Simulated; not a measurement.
Consider the redistribution: `C[S][Al]([OH])[SiH3]` + `C=C[SiH2][SiH3]` → `C[S][AlH][OH]` + `C=C([SiH3])[SiH2][SiH3]`.

Isolated molecules relaxed with PBE0-D4/def2-TZVP; ΔE leaves out vibrations. CCSD(T)/CBS is the MP2 limit (def2-TZVPP, def2-QZVPP) plus CCSD(T) − MP2 in def2-TZVPP, frozen cores. Functionals use def2-TZVPP. One conformer a species, not always the lowest.

Problem. Is it downhill or uphill in electronic energy at CCSD(T)/CBS, and by how much? (Best estimate.)

Solution. Computed: Uphill: ΔE = +4.2 kJ/mol.

Problem. What do these levels give: ωB97X-V, ωB97M-V, PBE0, CCSD/def2-TZVPP, MP2/def2-QZVPP, SCS-MP2/def2-QZVPP? (Best estimate.)

Solution. Computed: ωB97X-V 5.8, ωB97M-V -0.3, PBE0 16.5, CCSD/def2-TZVPP 6.1, MP2/def2-QZVPP -5.0, SCS-MP2/def2-QZVPP -3.7 kJ/mol.

Largest T1 diagnostic among the species: 0.013.

The D4 term adds −6.6 kJ/mol with B3LYP and −3.4 kJ/mol with PBE0; it sums over pairs of atoms, weighted by their polarisabilities, and B3LYP, whose exchange is more repulsive, gets the larger term. From PBE to PBE0 (25 % exact exchange), in def2-TZVPP and without D4, ΔE moves by −3.3 kJ/mol.

B3LYP here is the variant with VWN-RPA as its local correlation; programs differ in this.

Wall-clock times of runs on species here: PBE0-D4/def2-TZVP vibrational analysis (2 runs), 1.8 to 2.5 min each. They ran on 2 to 4 threads of Arm Neoverse V1 (where recorded). Some shared hosts; development build.
